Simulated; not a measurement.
All-electron atom: Sr in [Ar] 3d10 4s1 4p6 5s2 6s1 (not the ground configuration). Calculated with a radial shooting solver on a logarithmic mesh with Libxc functionals: Dirac Kohn-Sham, AM05, spin-unpolarised, spherical densities, finite nucleus; Fermi nuclear charge, rms radius 4.224 fm.

Spin-orbit splittings of the eigenvalues, e(l+1/2) - e(l-1/2), with zeta = 2 splitting/(2l+1) and mean radii in bohr:

[
 {"shell": "2p", "occ.": "6", "splitting (eV)": "68.26", "zeta (eV)": "45.51", "<r> j=l-1/2": "0.1476", "<r> j=l+1/2": "0.1518"},
 {"shell": "3p", "occ.": "6", "splitting (eV)": "10.49", "zeta (eV)": "6.996", "<r> j=l-1/2": "0.4915", "<r> j=l+1/2": "0.5020"},
 {"shell": "3d", "occ.": "10", "splitting (eV)": "1.836", "zeta (eV)": "0.7344", "<r> j=l-1/2": "0.4953", "<r> j=l+1/2": "0.4990"},
 {"shell": "4p", "occ.": "6", "splitting (eV)": "1.282", "zeta (eV)": "0.8550", "<r> j=l-1/2": "1.487", "<r> j=l+1/2": "1.517"}
]

Run time: the calculation behind this took 0.13 s on one thread (processor not recorded).
